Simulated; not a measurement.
Saddle point of C₂H₁₀BN, closed shell (CH₅B ([BH2][CH3]) + CH₅N ([CH3][NH2]) → CH₆BN ([BH2][NH][CH3]) + CH₄; bonds formed: C2–H5; dative contacts that become bonds: B1–N6; bonds broken: B1–C2, H5–N6), PBE0-D4/def2-TZVP structure:

B1  (-0.872, -0.438, -0.121)
C2  (0.069, -1.345, 1.175)
H3  (-0.652, -1.056, -1.128)
H4  (-1.998, -0.414, 0.294)
H5  (0.144, -0.056, 0.776)
N6  (-0.176, 0.962, -0.072)
C7  (0.745, 1.328, -1.124)
H8  (-0.052, -1.096, 2.233)
H9  (1.104, -1.632, 0.974)
H10  (-0.559, -2.214, 0.978)
H11  (-0.766, 1.718, 0.235)
H12  (1.294, 2.238, -0.870)
H13  (0.243, 1.478, -2.089)
H14  (1.475, 0.526, -1.261)
(Å)

Energies are electronic, without zero-point energy. Barriers and step energies count from the start structure reached by relaxing down the imaginary mode; all methods use the PBE0-D4 structures, on which another method's saddle can fall below an end. Computed with an electronic-structure code (basis: def2-TZVPP, with def2-QZVPP for the basis limit); correlated methods freeze the cores. B3LYP uses VWN-RPA correlation. Extrapolation: Hartree–Fock as exp(−7.88 √X), correlation as X^−2.97.

```json
{"method": "SPW92", "barrier (eV)": "?", "step energy (eV)": "0.008"}
{"method": "PBE-D4", "barrier (eV)": "1.681", "step energy (eV)": "-0.315"}
{"method": "BLYP-D4", "barrier (eV)": "1.807", "step energy (eV)": "-0.540"}
{"method": "r2SCAN-D4", "barrier (eV)": "1.800", "step energy (eV)": "-0.342"}
{"method": "B97M-V", "barrier (eV)": "?", "step energy (eV)": "-0.397"}
{"method": "PBE0-D4", "barrier (eV)": "1.830", "step energy (eV)": "-0.274"}
{"method": "B3LYP-D4", "barrier (eV)": "1.913", "step energy (eV)": "-0.494"}
{"method": "r2SCAN0-D4", "barrier (eV)": "?", "step energy (eV)": "-0.304"}
{"method": "BHLYP-D4", "barrier (eV)": "2.095", "step energy (eV)": "-0.476"}
{"method": "CAM-B3LYP-D4", "barrier (eV)": "1.955", "step energy (eV)": "-0.443"}
{"method": "wB97X-V", "barrier (eV)": "1.951", "step energy (eV)": "-0.356"}
{"method": "wB97M-V", "barrier (eV)": "1.935", "step energy (eV)": "-0.366"}
{"method": "B2PLYP", "barrier (eV)": "1.943", "step energy (eV)": "-0.487"}
{"method": "PBE-QIDH", "barrier (eV)": "1.940", "step energy (eV)": "-0.262"}
{"method": "RPA on PBE", "barrier (eV)": "2.009", "step energy (eV)": "-0.399"}
{"method": "HF", "barrier (eV)": "2.398", "step energy (eV)": "-0.758"}
{"method": "MP2", "barrier (eV)": "1.938", "step energy (eV)": "-0.320"}
{"method": "CCSD", "barrier (eV)": "2.092", "step energy (eV)": "-0.389"}
{"method": "CCSD(T)", "barrier (eV)": "2.017", "step energy (eV)": "-0.354"}
```

Problem. Fill in the withheld barriers. (Judge from chemistry; the value comes from the calculation.)

Solution. The calculation gives: SPW92 1.565; B97M-V 1.952; r2SCAN0-D4 1.899 eV. Each is the energy of the saddle less that of the start structure, by the same method.

For comparison, the barrier by CCSD(T) at an estimated basis limit (MP2 extrapolated from triple and quadruple zeta, plus CCSD(T) − MP2 in triple zeta) is 1.987 eV.

T1 diagnostic: at most 0.012.

The step is the kind of exchange with an N–H group that builds nitride films in atomic layer and chemical vapour deposition.

Labels in which every atom is bracketed show which atoms are joined, not bond orders.

For scale, one of the runs: CCSD(T)/def2-TZVPP, 264 basis functions, launched by `dft run in.yaml --threads 4 --pin off --events-out ev --progress --plain --max-ram 9574MiB`. The run took 2.9 min on 4 CPU threads of an Intel Xeon (shared host), with 6.8 GiB of host memory at its peak.
